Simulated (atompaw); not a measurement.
**Ta (Z = 73): PAW (atompaw) pseudisation with PBE, scalar-relativistic reference atom.**

atompaw 4.2.0.5 input, output lines left out:

```
Ta 73
GGA-PBE scalarrelativistic loggrid 2001 logderivrange -7 5 301
6 6 5 4 0 0
6 0 1
6 1 1
5 2 3
0 0 0
c
c
c
c
v
v
c
c
c
v
v
c
c
v
c
2
2.85 2.40 2.75 1.95
n
n
y
1.15
n
custom polynom gramschmidtortho besselshape
bessel
2.05
2.85
2.05
2.10
2.85
2.85
```

Results:

```
Cutoffs needed                                           : 25 Ry and 35 Ry (the cutoffs (Ry, on a coarse ladder) from which the occupation-weighted sum of valence levels, in a spherical-Bessel basis at the reference potential, stays within 10 and 1 mRy of its value at 400 Ry)
Ghost test                                               : no extra level below or beside the all-electron valence levels (s, p, d, f tested) (spherical-Bessel basis up to 400 Ry, 20 bohr box)
Lowest eigenvalue of the overlap operator                : 0.49 (s channel)
Overlap eigenvalues printed by atompaw (projector basis) : 0.465, 0.551, 1.26, 8.84, 9.2, 9.82
Share of each valence orbital outside the PAW sphere     : 5s 0 %, 6s 59 %, 5p 1 %, 6p 87 %, 5d 21 %
```

Generation and tests took about 19 s on one core of a shared server CPU.
